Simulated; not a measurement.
Results at the PBE0-D4/def2-TZVP geometry: LUMO energy (ωB97M-V/def2-TZVPP) 0.18 eV; HOMO–LUMO gap (ωB97M-V/def2-TZVPP) 11.81 eV; zero-point energy (PBE0-D4/def2-TZVP) 26.5 kJ/mol.

Q: Which molecule gave them?
A. `C[O][Ga]([CH3])[SH]`
B. `[OH][Ga]([SH])[SH]`
C. `[F][GaH][Cl]`
D. `C[NH][Ga]([F])[F]`

A: C. The others give `C[NH][Ga]([F])[F]`: 0.81, 10.63, 153.3; `[OH][Ga]([SH])[SH]`: 0.92, 10.76, 85.1; `C[O][Ga]([CH3])[SH]`: 1.31, 10.88, 228.4.

Wall-clock times of runs on species here: PBE0-D4/def2-TZVP vibrational analysis (4 runs), 40 s to 3.4 min each. They ran on 2 to 4 threads of Arm Neoverse V1 (where recorded), plus one NVIDIA H100 GPU for one of the runs. Some shared hosts and GPUs; development build.
